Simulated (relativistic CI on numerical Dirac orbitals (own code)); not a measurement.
Electric-dipole transitions in Ra LIX

Calculated at this level of theory: Dirac-Coulomb-Breit CI, separate exchange-only KLI orbitals for each configuration, model QED (radiative potential, 1s self-energy scaled to tabulated hydrogen-like ionisation energies), unscaled Slater integrals (own radial code, finite nucleus).

Configurations in the expansion (outside the closed core [Ar]): 3d10 4s2, 3d10 4s 4p, 3d10 4p2, 3d10 4s 4d, 3d10 4s 4f, 3d10 4d2, 3d10 4p 4d, 3d10 4f2, 3d10 4p 4f, 3d10 4d 4f, 3d10 4s 5s, 3d10 4s 5p, 3d10 4s 5d, 3d10 4s 5f, 3d10 4s 5g, 3d10 4s 6s, 3d10 4s 6p, 3d10 4s 6d, 3d10 4s 6f, 3d9 4s2 4p, 3d10 4s 7s, 3d9 4s2 4d, 3d9 4s2 4f, 3d9 4s2 5s, 3d9 4s2 5p, 3d9 4s2 5d. Double excitations out of closed p, d and f shells are left out; levels of such configurations are missing from the list, as are those of other unlisted configurations, and high levels can miss mixing partners. These lack a partner that the ground configuration has and come out too high: 3d9 4s2 4p, 3d9 4s2 4d, 3d9 4s2 4f, 3d9 4s2 5s, 3d9 4s2 5p.

| λ vac (Å) | Lower | Upper | A (s⁻¹) | E lower (eV) | E upper (eV) |
| --- | --- | --- | --- | --- | --- |
| 3.6230 | 3d10 4s2 1S_0 [1] | 3d9 4s2 4f 1P°_1 [168] | 8.98e+14 | 0.00 | 3422.14 |
| 3.7758 | 3d10 4s2 1S_0 [1] | 3d9 4s2 4f 3D°_1 [160] | 4.87e+14 | 0.00 | 3283.70 |
| 8.8595 | 3d10 4s 4d 3D_2 [10] | 3d10 4s 5f 3F°_3 [96] | 2.90e+13 | 586.99 | 1986.44 |
| 9.1068 | 3d10 4s 4d 3D_3 [11] | 3d10 4s 5f 3F°_4 [97] | 3.33e+13 | 632.85 | 1994.30 |
| 9.1746 | 3d10 4s 4d 1D_2 [12] | 3d10 4s 5f 1F°_3 [98] | 3.08e+13 | 643.78 | 1995.17 |
| 10.341 | 3d10 4s 4f 3F°_3 [20] | 3d10 4s 5g 3G_4 [100] | 5.43e+13 | 850.55 | 2049.53 |
| 10.344 | 3d10 4s 4f 3F°_2 [19] | 3d10 4s 5g 3G_3 [99] | 5.57e+13 | 849.94 | 2048.57 |
| 10.436 | 3d10 4s 4f 3F°_4 [21] | 3d10 4s 5g 3G_5 [101] | 6.03e+13 | 864.08 | 2052.11 |
| 10.459 | 3d10 4s 4f 1F°_3 [22] | 3d10 4s 5g 1G_4 [102] | 5.47e+13 | 870.06 | 2055.48 |
| 27.058 | 3d10 4p2 1D_2 [8] | 3d10 4p 4d 3F°_3 [26] | 2.16e+12 | 518.10 | 976.31 |
| 27.121 | 3d10 4s 4p 3P°_1 [3] | 3d10 4s 4d 3D_2 [10] | 3.76e+12 | 129.85 | 586.99 |
| 27.154 | 3d10 4p2 3P_0 [4] | 3d10 4p 4d 3D°_1 [14] | 4.05e+12 | 273.42 | 730.01 |
| 30.943 | 3d10 4s 4p 3P°_2 [5] | 3d10 4p2 3P_2 [17] | 2.00e+12 | 371.63 | 772.32 |
| 31.492 | 3d10 4s2 1S_0 [1] | 3d10 4s 4p 1P°_1 [6] | 2.82e+12 | 0.00 | 393.70 |
| 31.846 | 3d10 4s 4d 3D_2 [10] | 3d10 4p 4d 3F°_3 [26] | 2.85e+12 | 586.99 | 976.31 |
| 32.746 | 3d10 4s 4p 1P°_1 [6] | 3d10 4p2 3P_2 [17] | 2.23e+12 | 393.70 | 772.32 |
| 32.751 | 3d10 4s 4d 3D_3 [11] | 3d10 4p 4d 3F°_4 [31] | 2.04e+12 | 632.85 | 1011.42 |
| 47.257 | 3d10 4p2 3P_2 [17] | 3d10 4p 4d 3D°_3 [33] | 1.32e+12 | 772.32 | 1034.68 |
| 47.463 | 3d10 4s 4p 3P°_2 [5] | 3d10 4s 4d 3D_3 [11] | 7.10e+11 | 371.63 | 632.85 |
| 49.881 | 3d10 4p 4d 3D°_3 [33] | 3d10 4d2 3F_4 [49] | 1.44e+12 | 1034.68 | 1283.25 |

Terms are leading LS components. Brackets give the number of a level in order of energy, since labels repeat. The list gives strong lines, with weight on those to low levels, without lines whose two gauges differ by over a factor of 2.5, among the lowest 168 of 202 levels, so that lines to higher ones, which can be the strongest, are missing. Levels whose partners in the same complex of configurations lie outside the list can be far off, and so can their lines. Rates are taken at the computed energies, electric ones in the length gauge.

At this charge energies of transitions that change n are usually good to better than 1 %, and those within a shell (Δn = 0) to a few per cent.

LS names give the leading component of a level, which can be under half, so a name can repeat, a term be missing and a line seem to break the LS rules.

Timing: the calculation behind this took 1.2 s (wall time) on one thread of Intel Xeon 6975P-C (Granite Rapids). The host was shared, so the time is rough.
